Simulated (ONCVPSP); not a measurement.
## PBE ONCV dataset for Sb (Z = 51), fully relativistic all-electron reference.

```json
{
  "Element": "antimony (Sb)",
  "Generator": "ONCVPSP 4.0.1",
  "Type": "optimised norm-conserving Vanderbilt (ONCV)",
  "Functional": "PBE",
  "Relativity": "fully relativistic",
  "Frozen core": "[Kr] 4d10",
  "Valence charge": "5",
  "Reference configuration": "5s2 5p2.5 (charge +0.5)",
  "Partial waves": "5s: rc 1.90 bohr, ncon 5, nbas 8, qcut 3.8 1/bohr, 2 projectors, debl 2.1 Ha; 5p: rc 2.15 bohr, ncon 4, nbas 7, qcut 4.4 1/bohr, 1 projector",
  "Local potential": "polynomial inside 1.55 bohr (lpopt 3, dvloc0 3 Ha)",
  "Core correction": "none"
}
```

Open shells are filled in proportion to 2j + 1.

Problem. Does the generator finish with these settings?

Solution. No. ONCVPSP 4.0.1 stopped with "ERROR pspot: first pseudo wave function has node, program will stop": the optimised pseudo-wave of the first projector has a node, so the radial equation cannot be inverted for a potential. It happened in the s channel.

Run time: the ONCVPSP run behind this lasted 0.28 s of wall time on one thread (processor not recorded).
